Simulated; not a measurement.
Consider the substitution at a C–C bond: `C[CH](C)[AlH][SH]` + `O[Si]O` → `CO[Si]O` + `C[CH2][AlH][SH]`.

Computed with an electronic-structure code on PBE0-D4/def2-TZVP structures; ΔE is electronic, products minus reactants. CBS: MP2 limit from def2 TZ/QZ plus the TZ coupled-cluster correction, frozen cores. This one scheme is used for every species. DFT in def2-TZVPP. HSE06 is defined as in plane-wave codes. One conformer a species, not always the lowest.

```csv
level,ΔE (kJ/mol),difference from CCSD(T)/CBS
LDA (SPW92),46.5,-1.6
PBE-D4,43.1,-5.0
BLYP-D4,37.2,-10.9
B97M-V,41.7,-6.4
PBE0-D4,44.6,-3.5
r2SCAN0-D4,44.6,-3.5
HSE06-D4,44.4,-3.7
ωB97M-V,44.5,-3.6
B2PLYP,40.2,-7.9
PBE0,42.3,-5.8
r2SCANh,42.9,-5.2
r2SCAN0,43.7,-4.4
CAM-B3LYP,36.4,-11.7
CCSD/def2-SVP,38.2,-9.9
SCS-MP2/def2-TZVPP,45.5,-2.6
CCSD/def2-TZVPP,44.7,-3.4
CCSD(T)/CBS,48.1,0
```

Largest T1 diagnostic among the species: 0.015.

Leaving LDA and LC-ωPBE aside and taking each functional with its dispersion term where it has one, the values, not all of them listed here, spread over 9.6 kJ/mol, from BLYP-D4 to PBE-QIDH. LDA lies +5.9 kJ/mol from PBE without D4. In def2-TZVPP, CCSD(T) changes the Hartree–Fock value by +15.0 kJ/mol (the triples alone add +1.3 kJ/mol) and MP2 changes it by +20.6 kJ/mol. From BLYP to BHLYP (50 % exact exchange), in def2-TZVPP and without D4, ΔE moves by +3.8 kJ/mol.

CCSD(T)/CBS has its own doubt, a few kJ/mol and more with outer-core shells, so smaller differences from it don't rank the levels.

Wall-clock times of runs on species here (5 to 14 atoms): BLYP-D4/def2-TZVPP single point (4 runs), 0.55 to 6 s each on 2 to 4 threads; LC-wPBE/def2-TZVPP single point, 3.9 s on 4 threads; B97M-V/def2-TZVPP single point (4 runs), 1.8 to 26 s each on 2 to 4 threads; PBE0-D4/def2-TZVP vibrational analysis (4 runs), 16 s to 6.4 min each on 2 to 4 threads. The processor was Arm Neoverse V1 (where recorded). Some hosts were shared, and the program was a development build.
